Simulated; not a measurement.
No58+, configuration [Kr] 4d8 (the NIST ground configuration).

Calculated with a radial shooting solver on a logarithmic mesh with Libxc functionals: Dirac Kohn-Sham, relativistic LDA (MacDonald-Vosko exchange, VWN5 correlation), spin-unpolarised, spherical densities, finite nucleus; open shells fill j = l - 1/2 first; Fermi nuclear charge, rms radius 5.9 fm (estimated from 0.836 A^(1/3) + 0.57 fm).

Energy parts (eV):
| part | energy |
|---|---|
| total | -927105.02 |
| kinetic | 1223821.70 |
| electron-nucleus | -2321734.69 |
| Hartree | 179809.02 |
| exchange-correlation | -9001.06 |

Orbitals (lengths in bohr, moments of r in powers of bohr):
orbital,occ.,eigenvalue (eV),<1/r>
1s1/2,2,-151387.4,148.4
2s1/2,2,-32023.02,38.53
2p1/2,2,-31145.04,38.60
2p3/2,4,-24771.65,25.63
3s1/2,2,-10623.86,13.97
3p1/2,2,-10221.66,13.89
3p3/2,4,-8680.367,10.45
3d3/2,4,-8065.127,10.33
3d5/2,6,-7769.912,9.715
4s1/2,2,-4812.887,6.466
4p1/2,2,-4629.123,6.386
4p3/2,4,-4124.835,5.186
4d3/2,4,-3847.083,5.063
4d5/2,4,-3750.099,4.845

The highest occupied level is 4d5/2 at -3750.1 eV. Summed over all electrons, <r^2> = 1.659 bohr^2, which gives a Langevin (diamagnetic) susceptibility term of -1.31 x 10^-6 cm^3/mol. For comparison, the ionisation energy in NIST's Atomic Spectra Database is 3790 eV (theoretical). In exact Kohn-Sham theory the highest level is minus the ionisation energy, but local and semilocal functionals leave it too shallow, through self-interaction and a potential that decays too fast; potentials with the right tail come closer.

Beside tabulated values, note that spin-unpolarised runs miss the spin-polarisation part of the exchange energy of open shells.

Timing: the run behind this took 0.09 s of wall time on one thread (processor not recorded).
